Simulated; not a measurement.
Ligand-field states of mer-[Fe(H2O)3(CN)3]- (C₃H₆FeN₃O₃⁻) at its PBE0-D4/def2-SVPD geometry (relaxed as a singlet).

Cartesian coordinates in Å:
```
Fe 0.106 -0.038 0.009
O -1.335 1.363 -0.521
H -1.203 1.332 -1.479
H -0.875 2.153 -0.211
O 1.531 -1.430 0.581
H 1.658 -1.112 1.484
H 2.268 -1.060 0.077
O -1.451 -1.369 0.509
H -1.784 -1.568 -0.378
H -2.099 -0.807 0.947
C 1.506 1.160 -0.495
N 2.381 1.873 -0.802
C 0.064 0.587 1.869
N -0.012 0.852 3.006
C -0.149 -0.765 -1.798
N -0.607 -1.172 -2.796
```

CASSCF(6,5) on the Fe 3d shell in def2-SVP, averaged with equal weights over 5 quintets and 12 triplets and 6 singlets, then SC-NEVPT2; no spin–orbit coupling. The space holds no ligand orbitals and no second d shell, so covalent complexes are described poorly.

Task: Estimate the states' energies above the lowest.

Result: 
| state | CASSCF (eV) | NEVPT2 (eV) |
| --- | --- | --- |
| quintet 1 | 0.00 | 0.39 |
| quintet 2 | 0.03 | 0.44 |
| quintet 3 | 0.11 | 0.58 |
| quintet 4 | 1.48 | 2.19 |
| quintet 5 | 2.41 | 3.25 |
| triplet 1 | 0.58 | 0.25 |
| triplet 2 | 0.77 | 0.49 |
| triplet 3 | 1.28 | 1.09 |
| triplet 4 | 1.66 | 1.62 |
| triplet 5 | 1.99 | 1.98 |
| triplet 6 | 2.04 | 2.03 |
| triplet 7 | 2.09 | 2.06 |
| triplet 8 | 2.57 | 2.75 |
| triplet 9 | 2.86 | 3.09 |
| triplet 10 | 2.93 | 3.11 |
| triplet 11 | 2.94 | 3.12 |
| triplet 12 | 2.99 | 3.21 |
| singlet 1 | 0.62 | 0.00 |
| singlet 2 | 1.78 | 1.47 |
| singlet 3 | 2.01 | 1.74 |
| singlet 4 | 2.66 | 2.60 |
| singlet 5 | 3.19 | 2.91 |
| singlet 6 | 3.25 | 3.17 |
The lowest NEVPT2 state is a singlet. Hardware: 4 threads of Intel Xeon 6975P-C on a shared host. Wall time 51 s, peak host memory 1.6 GiB.
